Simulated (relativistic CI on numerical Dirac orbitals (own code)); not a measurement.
**Energy levels of Cm²⁹⁺**

Method of calculation: Dirac-Coulomb-Breit CI, separate exchange-only KLI orbitals for each configuration, QED by a radiative potential, unscaled Slater integrals (own radial code, finite nucleus).

Configurations in the expansion (outside the closed core [Kr] 4d10): 4f14.5s2.5p5, 4f14.5s.5p6, 4f14.5s2.5p4.5d, 4f14.5s.5p5.5d, 4f14.5s2.5p4.5f, 4f14.5s2.5p4.5g, 4f14.5s.5p5.5f, 4f13.5s2.5p6, 4f14.5p6.5d, 4f14.5s2.5p4.6s, 4f14.5s.5p4.5d2, 4f14.5s.5p5.5g, 4f14.5s2.5p3.5d.5f, 4f14.5s2.5p4.6p, 4f14.5p6.5f, 4f13.5s2.5p5.5d, 4f14.5p6.6s, 4f14.5s.5p5.6s, 4f14.5s.5p4.5d.6s, 4f14.5s2.5p4.6d, 4f14.5s2.5p3.5f.6s, 4f14.5s.5p5.6p, 4f14.5p6.5g, 4f14.5s2.5p4.6f, 4f14.5s2.5p3.5d2, 4f14.5s2.5p2.5d3, 4f14.5s.5p3.5d3, 4f14.5s2.5p2.5d2.5f, 4f14.5s2.5p2.5d2.5g, 4f14.5s.5p3.5d2.5f, 4f14.5s2.5p3.6s2, 4f14.5s2.5p2.5d.6s2, 4f14.5s.5p3.5d.6s2, 4f14.5s2.5p2.5f.6s2, 4f14.5s2.5p2.5g.6s2, 4f14.5s.5p3.5f.6s2. Double excitations out of closed p, d and f shells are left out; levels of such configurations are missing from the list, as are those of other unlisted configurations, and high levels can miss mixing partners. These lack a partner that the ground configuration has and come out too high: 4f14.5s2.5p4.6s, 4f14.5s.5p5.5g, 4f14.5s2.5p4.6p, 4f13.5s2.5p5.5d, 4f14.5s.5p5.6s.

The lowest level is 4f14.5s2.5p5 2P°_3/2, with 99 % of that term; Hund's rules for 4f14.5s2.5p5 give 2P° with J = 3/2, in agreement.

```tsv
No.	Configuration	Term	J	E (cm⁻¹)	%	Lifetime (s)	jj configuration (%)
1	4f14.5s2.5p5	2P°	3/2	0	99		5p3/2^3 (99)
2	4f14.5s2.5p5	2P°	1/2	717293	99	1.34e-07	5p1/2 5p3/2^4 (99)
3	4f14.5s2.5p4.5d	4D	3/2	893937	35	3.13e-10	5p3/2^2 5d3/2 (99)
4	4f14.5s2.5p4.5d	4D	5/2	907973	41	4.31e-10	5p3/2^2 5d3/2 (94)
5	4f14.5s2.5p4.5d	4P	1/2	909448	47	3.97e-11	5p3/2^2 5d3/2 (96)
6	4f14.5s2.5p4.5d	2F	7/2	920773	33	9.60e-03	5p3/2^2 5d3/2 (98)
7	4f14.5s2.5p4.5d	2D	3/2	965918	63	9.53e-10	5p3/2^2 5d3/2 (96)
8	4f14.5s2.5p4.5d	2F	7/2	1024978	48	4.22e-05	5p3/2^2 5d5/2 (98)
9	4f14.5s2.5p4.5d	4F	9/2	1030721	68	6.53e-05	5p3/2^2 5d5/2 (99)
10	4f14.5s2.5p4.5d	2P	1/2	1044410	53	1.36e-11	5p3/2^2 5d5/2 (92)
11	4f14.5s2.5p4.5d	2D	5/2	1101321	54	6.36e-09	5p3/2^2 5d5/2 (99)
12	4f14.5s2.5p4.5d	2P	3/2	1130235	37	1.98e-12	5p3/2^2 5d5/2 (94)
13	4f14.5s2.5p4.5d	2D	5/2	1150061	52	1.36e-12	5p3/2^2 5d5/2 (91)
14	4f14.5s.5p6	2S	1/2	1368504	83	1.29e-12	5s (83)
15	4f14.5s2.5p4.5d	4D	1/2	1583527	80	7.68e-11	5p1/2 5p3/2^3 5d3/2 (97)
16	4f14.5s2.5p4.5d	4D	3/2	1609782	34	2.98e-10	5p1/2 5p3/2^3 5d3/2 (95)
17	4f14.5s2.5p4.5d	4F	5/2	1631091	48	2.04e-11	5p1/2 5p3/2^3 5d3/2 (98)
18	4f14.5s2.5p4.5d	2G	7/2	1637447	59	2.43e-07	5p1/2 5p3/2^3 5d3/2 (99)
19	4f14.5s2.5p4.5d	2D	5/2	1722842	52	4.65e-13	5p1/2 5p3/2^3 5d3/2 (95)
20	4f14.5s2.5p4.5d	2P	3/2	1722847	49	5.29e-13	5p1/2 5p3/2^3 5d3/2 (90)
21	4f14.5s2.5p4.5d	2S	1/2	1723710	38	3.59e-13	5p1/2 5p3/2^3 5d3/2 (87)
22	4f14.5s2.5p4.5d	4D	7/2	1727256	44	1.45e-07	5p1/2 5p3/2^3 5d5/2 (99)
23	4f14.5s2.5p4.5d	2P	3/2	1749503	49	1.38e-11	5p1/2 5p3/2^3 5d5/2 (95)
24	4f14.5s2.5p4.5d	2F	5/2	1759193	47	2.37e-08	5p1/2 5p3/2^3 5d5/2 (98)
25	4f14.5s2.5p4.5d	2G	9/2	1760137	68	2.38e-07	5p1/2 5p3/2^3 5d5/2 (99)
26	4f14.5s2.5p4.5d	2D	5/2	1776729	52	5.44e-11	5p1/2 5p3/2^3 5d5/2 (97)
27	4f14.5s2.5p4.5d	2F	7/2	1797570	75	2.10e-07	5p1/2 5p3/2^3 5d5/2 (98)
28	4f14.5s2.5p3.5d2	4F°	3/2	1830204	29	4.67e-11	5p3/2 5d3/2^2 (98)
29	4f14.5s2.5p3.5d2	4D°	1/2	1845307	46	1.96e-11	5p3/2 5d3/2^2 (96)
30	4f14.5s2.5p3.5d2	4F°	5/2	1845747	25	3.96e-11	5p3/2 5d3/2^2 (93)
```

Energies count from the lowest computed level; ° marks odd parity; lifetimes are radiative, by E1, M1, E2, M2, E3 decay to levels of this space only. Filled j subshells are mostly left out of the jj labels.

The mean weight of the leading LS term, summed over parents, in these 30 levels is 53 %, and that of the leading jj configuration (from the same eigenvectors) 96 %, so jj coupling describes them better and the LS labels are nominal.

At this charge energies of transitions that change n are usually good to better than 1 %, and those within a shell (Δn = 0) to a few per cent.

LS names give the leading component of a level, which can be under half, so a name can repeat, a term be missing and a line seem to break the LS rules.

The run behind this needed 15 s on one thread of AMD EPYC 7B13 (Zen 3). The host was shared with other jobs.
